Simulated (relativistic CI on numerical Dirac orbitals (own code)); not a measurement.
# The 94-electron sequence from Pu to Lr⁹⁺

Computed by Dirac-Coulomb-Breit CI, separate exchange-only KLI orbitals for each configuration, model QED (radiative potential, 1s self-energy scaled to tabulated hydrogen-like ionisation energies), unscaled Slater integrals (own radial code, finite nucleus).

Configurations in the expansion (outside the closed core [Xe] 4f14 5d10 6p6): 5f⁸6s², 5f¹⁰, 5f⁹6s, 5f⁶6s²7s². The list is cut by size and lacks configurations that can hold low levels.

Energies above each ion's lowest level, in cm⁻¹. Levels are followed by their leading LS label, which can pass from one level to another where the coupling changes.

| Ion | 5f⁸6s² ⁷F6 | 5f⁸6s² ⁷F5 | 5f⁸6s² ⁷F4 | 5f⁸6s² ⁷F3 | 5f⁸6s² ⁷F2 |
| --- | --- | --- | --- | --- | --- |
| Pu |  |  |  |  |  |
| Am⁺ |  |  |  |  |  |
| Cm²⁺ | 0.0 | 3613.9 | 4334.9 | 6162.7 | 6949.8 |
| Bk³⁺ | 0.0 | 4527.7 | 5067.2 | 7522.7 | 8401.4 |
| Cf⁴⁺ | 0.0 | 5536.3 | 5688.3 | 8928.2 | 9822.1 |
| Es⁵⁺ | 0.0 | 6660.2 | 6195.9 | 10410.9 | 11215.8 |
| Fm⁶⁺ | 0.0 | 7915.8 | 6586.9 | 11991.3 | 12567.0 |
| Md⁷⁺ | ? | ? | ? | ? | ? |
| No⁸⁺ | 0.0 | 10883.4 | 7042.2 | 15515.7 | 15065.0 |
| Lr⁹⁺ | 0.0 | 12625.4 | 31847.9 | 17494.8 | 16185.4 |

Question: Fill in the row of Md⁷⁺.

Answer: 5f⁸6s² ⁷F6 0.0, 5f⁸6s² ⁷F5 9318.4, 5f⁸6s² ⁷F4 6865.4, 5f⁸6s² ⁷F3 13687.0, 5f⁸6s² ⁷F2 13855.7 (cm⁻¹).

In the calculation the lowest level changes from 5f⁶6s²7s² ⁷F0 to 5f⁸6s² ⁷F6 at Cm²⁺.

Between Z = 100 and 103 the energy of 5f⁸6s² ⁷F5 follows a local power law Z^15.8. For orientation: electrostatic splittings inside a shell grow about linearly with the screened charge, excitations that change n as its square, and fine structure as its fourth power; written in Z itself the exponents are larger, since the screened charge grows faster in proportion.

For Am⁺ NIST ASD gives another ground level, 5f7 7s 9S°4.

The members near neutrality are the least accurate: they can be off by several eV, miss lower levels of configurations outside the list, or start from a wrong lowest level.

Timing: 10 timed runs behind this took 0.74 to 1.3 s of wall time each (median 0.8 s), on one thread of Intel Xeon Platinum 8375C (Ice Lake). The hosts were shared, so the times are rough.
